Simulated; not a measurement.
Gas-phase electronic energies from the program, PBE0-D4/def2-TZVP geometries. CBS: MP2 limit from def2 TZ/QZ plus the TZ coupled-cluster correction, frozen cores. This one scheme is used for every species. Functionals use def2-TZVPP. For Ga, Ge outer-core shells are correlated without core-valence functions, which leaves a few kJ/mol of doubt a bond. Scalar relativity is left out up to krypton. One conformer a species, not always the lowest. Close contacts that the SMILES don't draw, and that count in the energies: Ga···O 2.24 Å in `O[SiH]([GeH3])[CH2][GaH2]`; Ga···O 2.24 Å in `O[SiH2][CH2][GaH2]`.

`O[SiH]([GeH3])[CH2][GaH2]` + `C[SiH2]O` → `C[SiH2][O][GeH3]` + `O[SiH2][CH2][GaH2]`  (cleavage of the Ge–Si bond)

`O[SiH]([GeH3])[CH2][GaH2]`:

Z-matrix (Å, degrees):
```
Si
Ge 1 2.383
C 1 1.836 2 116.3
O 1 1.705 2 109.0 3 107.8
Ga 1 2.846 2 121.0 3 51.6
H 1 1.490 2 109.6 3 -135.0
H 2 1.538 1 110.7 3 82.4
H 2 1.542 1 111.0 3 -157.8
H 2 1.538 1 110.8 3 -38.0
H 3 1.090 1 113.9 2 -8.1
H 3 1.091 1 113.5 2 -134.4
H 4 0.958 1 124.5 2 46.1
H 5 1.570 1 119.4 2 161.4
H 5 1.572 1 112.0 2 9.7
```

`C[SiH2]O`:

Z-matrix (Å, degrees):
```
C
Si 1 1.863
H 1 1.093 2 111.0
H 1 1.094 2 110.2 3 119.8
H 1 1.093 2 111.5 3 -120.7
O 2 1.652 1 112.6 3 57.7
H 2 1.492 1 108.9 3 -179.5
H 2 1.483 1 110.6 3 -59.4
H 6 0.957 2 117.7 1 68.6
```

`C[SiH2][O][GeH3]`:

Z-matrix (Å, degrees):
```
C
Si 1 1.858
H 1 1.092 2 110.8
H 1 1.093 2 110.4 3 -119.9
H 1 1.092 2 110.8 3 120.2
O 2 1.638 1 108.9 3 -60.1
H 2 1.493 1 110.4 3 179.1
H 2 1.493 1 110.4 3 60.6
Ge 6 1.774 2 133.9 1 179.8
H 9 1.533 6 105.6 2 -179.8
H 9 1.538 6 108.6 2 -60.0
H 9 1.538 6 108.6 2 60.5
```

`O[SiH2][CH2][GaH2]`:

Z-matrix (Å, degrees):
```
Si
C 1 1.831
Ga 1 2.844 2 45.2
O 1 1.699 2 97.0 3 -5.6
H 1 1.488 2 116.3 3 108.5
H 1 1.487 2 117.6 3 -120.2
H 2 1.090 1 113.8 3 117.0
H 2 1.090 1 113.4 3 -116.7
H 3 1.572 1 112.6 2 106.9
H 3 1.570 1 118.7 2 -101.6
H 4 0.958 1 124.5 2 165.4
```

Is it downhill or uphill in electronic energy at CCSD(T)/CBS, and by how much? (An estimate is asked.)

The program gave: Downhill: ΔE = -5.5 kcal/mol.

What do these levels give: B97M-V, ωB97X-V, r2SCANh, MP2/def2-TZVPP, MP2/def2-QZVPP, CCSD/CBS(def2)? (Estimate.)

Computed: B97M-V -6.9, ωB97X-V -6.7, r2SCANh -5.0, MP2/def2-TZVPP -7.5, MP2/def2-QZVPP -7.0, CCSD/CBS(def2) -6.2 kcal/mol.

Largest T1 diagnostic among the species: 0.013.

In def2-TZVPP, CCSD(T) changes the Hartree–Fock value by +6.4 kcal/mol (the triples alone add +0.6 kcal/mol) and MP2 changes it by +5.7 kcal/mol. From BLYP to BHLYP (50 % exact exchange), in def2-TZVPP and without D4, ΔE moves by −3.1 kcal/mol. Leaving LDA and LC-ωPBE aside and taking each functional with its dispersion term where it has one, the values, not all of them listed here, spread over 6.4 kcal/mol, from BHLYP-D4 to PBE-D4. LDA lies +1.1 kcal/mol from PBE without D4.

Wall-clock times of runs on species here (9 to 14 atoms): PBE0-D4/def2-TZVPP single point (4 runs), 2.6 to 5.5 s each on 2 to 4 threads, plus one NVIDIA H100 GPU for one of the runs; LC-wPBE/def2-TZVPP single point (3 runs), 3.3 to 25 s each on 2 threads, plus one NVIDIA H100 GPU for one of the runs; wB97X-V/def2-TZVPP single point (4 runs), 7.5 to 13 s each on 2 to 4 threads, plus one NVIDIA H100 GPU for one of the runs; CCSD(T)/def2-QZVPP single point, 12 s on one NVIDIA H100 GPU, with 2 threads; PBE0-D4/def2-TZVP relaxation (4 runs), 17 to 50 s each on 2 to 4 threads, plus one NVIDIA H100 GPU for 2 of the runs; PBE0-D4/def2-TZVP vibrational analysis (4 runs), 63 s to 2.7 min each on 2 to 4 threads, plus one NVIDIA H100 GPU for 2 of the runs. They ran on AMD EPYC 7R13 or Arm Neoverse V2 (where recorded). Some hosts and some GPUs were shared, and the program was a development build.
